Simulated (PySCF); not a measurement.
## SbAt from Hartree–Fock to correlated methods

State: ³Σ⁻ (triplet), unpaired electrons π ↑↑. Set-up: PySCF, scalar-relativistic core potentials, basis sets Sb cc-pVDZ-PP with ECP28, At cc-pVDZ-PP with ECP60. De refers to Sb + At in their high-spin ground configurations, without counterpoise correction. The functionals are run spin-unrestricted. A positive dipole means Sb(−)At(+).

```json
{"Level": "UHF", "Re (Å)": "2.840", "ωe (cm⁻¹)": "169", "De (eV)": "0.74", "μ (D)": "-2.05", "CPU s a point (SCF and correlation, without the integrals)": "0.12"}
{"Level": "UHF-MP2", "Re (Å)": "2.823", "ωe (cm⁻¹)": "180", "De (eV)": "1.59", "μ (D)": "n/a", "CPU s a point (SCF and correlation, without the integrals)": "0.21"}
{"Level": "UHF-SCS-MP2", "Re (Å)": "2.834", "ωe (cm⁻¹)": "178", "De (eV)": "1.51", "μ (D)": "n/a", "CPU s a point (SCF and correlation, without the integrals)": "n/a"}
{"Level": "UHF-CCSD", "Re (Å)": "2.844", "ωe (cm⁻¹)": "169", "De (eV)": "1.48", "μ (D)": "n/a", "CPU s a point (SCF and correlation, without the integrals)": "n/a"}
{"Level": "UHF-CCSD(T)", "Re (Å)": "2.846", "ωe (cm⁻¹)": "168", "De (eV)": "1.57", "μ (D)": "n/a", "CPU s a point (SCF and correlation, without the integrals)": "7.3"}
{"Level": "PBE", "Re (Å)": "2.816", "ωe (cm⁻¹)": "174", "De (eV)": "2.35", "μ (D)": "-0.96", "CPU s a point (SCF and correlation, without the integrals)": "0.64"}
{"Level": "r²SCAN", "Re (Å)": "2.802", "ωe (cm⁻¹)": "178", "De (eV)": "2.15", "μ (D)": "-1.11", "CPU s a point (SCF and correlation, without the integrals)": "0.91"}
{"Level": "M06-L", "Re (Å)": "2.839", "ωe (cm⁻¹)": "169", "De (eV)": "2.45", "μ (D)": "-0.85", "CPU s a point (SCF and correlation, without the integrals)": "0.93"}
{"Level": "PBE0", "Re (Å)": "2.794", "ωe (cm⁻¹)": "180", "De (eV)": "2.13", "μ (D)": "-1.23", "CPU s a point (SCF and correlation, without the integrals)": "0.99"}
{"Level": "M06-2X", "Re (Å)": "2.801", "ωe (cm⁻¹)": "179", "De (eV)": "1.56", "μ (D)": "-1.84", "CPU s a point (SCF and correlation, without the integrals)": "1"}
{"Level": "ωB97X", "Re (Å)": "2.782", "ωe (cm⁻¹)": "186", "De (eV)": "2.20", "μ (D)": "-1.16", "CPU s a point (SCF and correlation, without the integrals)": "0.96"}
{"Level": "B2PLYP", "Re (Å)": "2.821", "ωe (cm⁻¹)": "175", "De (eV)": "1.95", "μ (D)": "-1.62", "CPU s a point (SCF and correlation, without the integrals)": "0.65"}
```

Q: Which functional lies closest to UHF-CCSD(T) in De, which farthest, and by how much do they differ from it?

A: Closest is M06-2X (-4.5 pm in Re, +6.5 % in ωe, -0.01 eV in De against UHF-CCSD(T) in the same basis), farthest M06-L (-0.7 pm in Re, +0.6 % in ωe, +0.88 eV in De). CCSD(T) converges more slowly with the basis than the functionals do and binds too weakly in this one, so the order can change at the basis-set limit.

Q: What does a quarter of exact exchange do here, going from PBE to PBE0?

A: PBE0 less PBE: -2.2 pm in Re, +3.4 % in ωe, -0.22 eV in De. Exact exchange removes part of the self-interaction that spreads semilocal densities, and in most molecules shortens and stiffens the bond and lowers De.

Q: What does second-order correlation do here, going from UHF to UHF-MP2?

A: UHF-MP2 less UHF: -1.7 pm in Re, +6.5 % in ωe, +0.85 eV in De. Correlation nearly always deepens the well. The bond shortens, as in weak, metallic or heavy-atom bonds, where dispersion and the correlation of outer-core electrons pull the atoms together.

Correlated steps freeze 8 core orbitals. Correlated levels converge slowly with the basis: in double zeta they bind strong bonds too weakly, by up to about 1 eV, and carry superposition errors of some tenths. Spin–orbit coupling is left out, which matters for elements this heavy, above all for dissociation energies. B2PLYP dipoles, levels and charges come from its SCF part alone. The state was picked by a PBE0 search and need not be the measured ground state.

The whole job (state search and all levels along the bond) took about 2.9 min on 1 thread of Arm Neoverse V1 (shared host), peak memory 0.52 GiB.
